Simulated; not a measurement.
An input meant for GeMe(OMe)3 (C₄H₁₂GeO₃) (charge 0, singlet; with a point charge).

```yaml
crystal:
  periodic: [true, true, true]
  atoms:
    - {symbol: Ge, position_ang: [-0.111979, -0.090581, 0.695829]}
    - {symbol: C, position_ang: [0.001756, 0.290144, 2.590832]}
    - {symbol: H, position_ang: [-0.620927, 1.171568, 2.835822]}
    - {symbol: H, position_ang: [1.054613, 0.482931, 2.870069]}
    - {symbol: H, position_ang: [-0.374965, -0.587452, 3.150328]}
    - {symbol: O, position_ang: [1.492807, -0.725164, 0.189759]}
    - {symbol: C, position_ang: [1.666278, -1.240511, -1.118969]}
    - {symbol: H, position_ang: [2.754919, -1.341986, -1.314763]}
    - {symbol: H, position_ang: [1.239703, -0.575060, -1.905721]}
    - {symbol: H, position_ang: [1.205020, -2.248572, -1.237940]}
    - {symbol: O, position_ang: [-0.509164, 1.293538, -0.388739]}
    - {symbol: C, position_ang: [0.403283, 2.369716, -0.506069]}
    - {symbol: H, position_ang: [0.469978, 2.979373, 0.427086]}
    - {symbol: H, position_ang: [0.049713, 3.041059, -1.317102]}
    - {symbol: H, position_ang: [1.435245, 2.035157, -0.763090]}
    - {symbol: O, position_ang: [-1.439476, -1.244688, 0.391720]}
    - {symbol: C, position_ang: [-2.043305, -1.367328, -0.887587]}
    - {symbol: H, position_ang: [-3.052107, -1.812140, -0.752442]}
    - {symbol: H, position_ang: [-1.463104, -2.042751, -1.558913]}
    - {symbol: H, position_ang: [-2.158256, -0.387259, -1.400111]}
basis:
  gaussian: {orbitals: aug-cc-pVDZ, point_charges: [{charge: 2.00, position_ang: [7.065, 0.624, -0.887]}]}
magnetization: {spin_polarized: true, initial_magnetization: 0}
hamiltonian: {xc: {name: B3LYP}}
scf: {omitted_lower_state_checks: [starts]}
output: {forces: true}
```

```sh
$ dft run in.yaml --threads 2 --pin off --events-out ev --progress --plain --max-ram 32768MiB --backend cuda --devices 0, --max-vram 18GiB
```

Output, abridged:

```
Error: YAML parse error: error: line 2 column 3: crystal: missing field `lattice` (a structure is typed as `lattice` and `atoms`, a molecule's as `atoms` in Å alone, or read from a run's directory, `checkpoint`)
 --> <input>:2:3
1 | crystal:
2 |   periodic: [true, true, true]
3 |   atoms:
4 |     - {symbol: Ge, position_ang: [-0.111979, -0.090581, 0.695829]}
```

What is wrong with this run?

The species is marked periodic without a cell. The program refused the input.

Cost: the calculation behind this (20 atoms in its input) lasted 0.06 s of wall time on one NVIDIA H100 GPU, with 2 threads of AMD EPYC 7R13. The host and GPU were shared, so the time is rough. The program was a development build.
